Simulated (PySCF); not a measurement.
V, quartet; M06L/6-31G* run with PySCF.

A correct input:

Here is a job for PySCF.
```python
from pyscf import gto, scf, dft

mol = gto.Mole()
mol.atom = '''
    V     0.00000000    0.00000000    0.00000000
'''
mol.basis = '6-31g*'
mol.spin = 3
mol.verbose = 4
mol.build()

mf = dft.UKS(mol)
mf.xc = 'm06l'
mf.kernel()
```

It converges to -943.74634 Eh.

Edit:
```diff
 mf.xc = 'm06l'
-mf.kernel()
+mf.kernel
+print('E =', mf.e_tot)
```

Problem. What does the program do after this edit?

Solution. mf.kernel was named but not called. No SCF is run; the script ends without an error and prints an energy of 0.

Edit:
```diff
 mol.basis = '6-31g*'
-mol.spin = 3
+mol.spin = 4
 mol.build()
```

Problem. Predict the outcome of the edited job.

Solution. spin was given the multiplicity 2S+1, but PySCF reads 2S. The program stops before any SCF cycle: `RuntimeError: Electron number 23 and spin 4 are not consistent`.

Edit:
```diff
 mf.xc = 'm06l'
+mf.max_cycles = 200
+mf.conv_tol = 1e-2
 mf.kernel()
```

Problem. What does the program do after this edit?

Solution. mf.max_cycles is no attribute (max_cycle is), and conv_tol is loose. The run ends without an error, but with the wrong result: -943.74595 Eh against -943.74634 Eh for the correct input (0.240 kcal/mol). Signs: <S^2> 3.80 in place of 3.75.

Edit:
```diff
 mf.xc = 'm06l'
+mf.grids.level = 0
 mf.kernel()
```

Problem. What happens when this is run?

Solution. grids.level = 0 is too coarse. The run ends without an error, but with the wrong result: -943.70724 Eh against -943.74634 Eh for the correct input (24.53 kcal/mol). Signs: <S^2> 3.76 in place of 3.75; electrons on the grid 23.001 in place of 23.000.
